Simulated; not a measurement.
The lanthanum ion La47+, 10 electrons, occupied as 1s1.75 2s2 2p6 3p0.25 (fractional occupations, a model configuration). Method: scalar-relativistic Kohn-Sham, PBEsol, spin-unpolarised, spherical densities, point nucleus; computed with a radial shooting solver on a logarithmic mesh with Libxc functionals.

Normalised radial functions P(r) = r R(r), r in bohr:

```
   r/bohr * 2p (the largest magnitude, 3.22, reaches the edge; | marks zero)
 0.001362 *
 0.001511 *
  0.00169 *
 0.001875 *
 0.002097 *
 0.002327 |*
 0.002603 |*
 0.002888 |*
  0.00323 |*
 0.003585 |*
 0.004009 |*
 0.004449 | *
 0.004976 | *
 0.005521 |  *
 0.006176 |  *
 0.006853 |   *
 0.007665 |   *
 0.008505 |    *
 0.009437 |     *
  0.01056 |       *
  0.01171 |        *
   0.0131 |          *
  0.01454 |           *
  0.01626 |              *
  0.01804 |                *
  0.02018 |                   *
  0.02239 |                      *
  0.02504 |                         *
  0.02779 |                            *
  0.03108 |                                *
  0.03449 |                                    *
  0.03858 |                                        *
   0.0428 |                                            *
  0.04788 |                                               *
  0.05312 |                                                  *
  0.05942 |                                                    *
  0.06593 |                                                      *
  0.07375 |                                                      *
  0.08183 |                                                     *
   0.0908 |                                                   *
   0.1016 |                                                *
   0.1127 |                                           *
    0.126 |                                      *
   0.1399 |                                *
   0.1564 |                          *
   0.1736 |                    *
   0.1942 |              *
   0.2154 |          *
    0.241 |      *
   0.2674 |   *
   0.2991 | *
   0.3318 |*
   0.3712 |*
   0.4118 *
   0.4606 *
   0.5111 *
   0.5717 *
   0.6344 *
   0.7096 *
   0.7873 *
```

2p: eigenvalue -8744.4 eV, 0 radial nodes, <r> = 0.0918 bohr, 90 % of the charge inside 0.149 bohr.

Time and hardware: the run behind this took 0.05 s (wall time) on one thread (processor not recorded).
